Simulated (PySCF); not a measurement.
Predicted microwave data (PySCF, PBE0-D3(BJ)/def2-SVP geometry optimisation, gas phase) for one isomer of C6H10F2O:

```
Rotational constants : A = 2200, B = 1510, C = 990.6 MHz
Dipole components    : |μa| = 2.66 D, |μb| = 1.04 D, |μc| = 1.66 D
Inertial defect      : -54.25 u·Å²
κ                    : -0.14
```

Question: Which candidate fits, each taken in the one conformer that was computed?
A. `[F:1][C@@H:2]1[CH2:3][CH2:4][O:5][CH2:6][C@@H:7]([F:8])[CH2:9]1` with F1–C2–C3–C4 -172°, C2–C3–C4–O5 70°, C3–C4–O5–C6 -96°, C4–O5–C6–C7 52°
B. `[F:1][C@@H:2]1[CH2:3][CH2:4][CH2:5][O:6][CH2:7][C@H:8]1[F:9]` with F1–C2–C3–C4 155°, C2–C3–C4–C5 67°, C3–C4–C5–O6 -55°, C4–C5–O6–C7 80°

Answer: B. It is F[C@@H]1CCCOC[C@H]1F, an asymmetric top, point group C1. The candidates at the same level (rigid rotor, commonest isotopes):

```tsv
SMILES	A (MHz)	B (MHz)	C (MHz)	μa (D)	μb (D)	μc (D)	Δ (u·Å²)	point group	rotor
F[C@@H]1CCCOC[C@H]1F	2200	1510	990.6	2.66	1.04	1.66	-54.25	C1	asymmetric top
F[C@@H]1CCOC[C@@H](F)C1	2217	1455	1095	1.40	0.14	0.26	-113.87	C1	asymmetric top
```

`F[C@@H]1CCOC[C@@H](F)C1` has C 11 % too high. No structure here is proved a minimum.

Timing: of two timed runs behind this (PBE0-D3(BJ)/def2-SVP geometry optimisation; inputs of 19 atoms), the shorter took 3.7 min of wall time and the longer 4.3 min, on one thread (processor not recorded).
